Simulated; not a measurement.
Values are calculated unless marked as measured or tabulated.
Question: The mean radii <r> (bohr) of the occupied orbitals of an atom or ion are listed with their occupations. Code: a radial shooting solver on a logarithmic mesh with Libxc functionals. Model: Dirac Kohn-Sham, exchange-only PBE, spin-unpolarised, spherical densities, finite nucleus; Fermi nuclear charge, rms radius of each element as measured or else 0.836 A^(1/3) + 0.57 fm.

| orbital | occ. | <r> |
|---|---|---|
| 1s1/2 | 2 | 0.01323 |
| 2s1/2 | 2 | 0.05469 |
| 2p1/2 | 2 | 0.04412 |
| 2p3/2 | 4 | 0.05462 |
| 3s1/2 | 2 | 0.1420 |
| 3p1/2 | 2 | 0.1331 |
| 3p3/2 | 4 | 0.1517 |
| 3d3/2 | 4 | 0.1306 |
| 3d5/2 | 6 | 0.1360 |
| 4s1/2 | 2 | 0.2989 |
| 4p1/2 | 2 | 0.2953 |
| 4p3/2 | 4 | 0.3269 |
| 4d3/2 | 4 | 0.3175 |
| 4d5/2 | 6 | 0.3262 |
| 4f5/2 | 6 | 0.3012 |
| 4f7/2 | 1 | 0.3051 |

Name the element and its charge. Open shells, if any, fill j = l - 1/2 first.

Answer: Z = 94, plutonium, charge +41: Pu41+ in [Kr] 4d10 4f7. The 1s radius gives Z: for a bare nucleus <r> = (2 gamma + 1)/(2Z) with gamma = sqrt(1 - (Z/c)^2), 0.01306 bohr for Z = 94, and screening makes it slightly larger (0.01323 here). The occupations add up to 53, and the charge is Z minus that.

Time and hardware: the calculation behind this took 0.16 s of wall time on one thread (processor not recorded).
